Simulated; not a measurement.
C2H10AlNSi. Charge 0, multiplicity 1. The bonds changed during the relaxation, so this is another structure than the one it started from.

```xyz
15

Al    0.7679    0.0208    1.5431
C     0.0414   -1.7121    0.8668
C    -0.3818   -1.0137   -0.4208
N    -0.4872    0.4515   -0.0733
Si   -0.0588    1.6406   -1.3085
H     2.2222    0.4628    1.0413
H     0.1526    0.7284    2.8386
H    -0.8265   -2.0679    1.4286
H     0.7016   -2.5601    0.6857
H     0.4012   -1.1009   -1.1795
H    -1.3174   -1.3535   -0.8772
H    -1.3936    0.6388    0.3461
H    -1.0082    1.5843   -2.4519
H    -0.1189    2.9762   -0.6701
H     1.3053    1.3048   -1.7690
```

(1) What are the harmonic wavenumbers in cm⁻¹ at PBE0-D4/def2-TZVP (finite differences of forces, unscaled)? (Estimate.)

(2) Is this a minimum?

(3) Give the ideal-gas thermochemistry at 298.15 K and 1 bar (rigid rotor, harmonic oscillator; point group C1, symmetry number 1).

(4) Rotational constants (cm⁻¹)?

## Answers

(1) Computed: 82, 111, 146, 237, 342, 363, 416, 462, 609, 631, 646, 695, 701, 768, 827, 852, 899, 928, 940, 956, 966, 1012, 1066, 1140, 1260, 1335, 1378, 1450, 1492, 1859, 1866, 2221, 2255, 2276, 3038, 3071, 3092, 3141, 3526.

(2) Yes, all 39 modes are real.

(3) Zero-point energy 293.4 kJ/mol; H(298) − E = 316.9 kJ/mol; entropy 360.4 J/(mol·K), of which translation 166.7, rotation 114.3, vibration 79.4; G(298) − E = 209.4 kJ/mol. Modes under 100 cm⁻¹ are hindered rotations or soft bends, so the harmonic entropy is rough.

(4) 0.1767, 0.06737, 0.05365.

Wall-clock times of runs on this molecule (15 atoms): PBE0-D4/def2-TZVP relaxation, 33 s; PBE0-D4/def2-TZVP vibrational analysis, 5.1 min. They ran on 4 threads of Arm Neoverse V2. The hosts were shared with other jobs. The program was a development build.
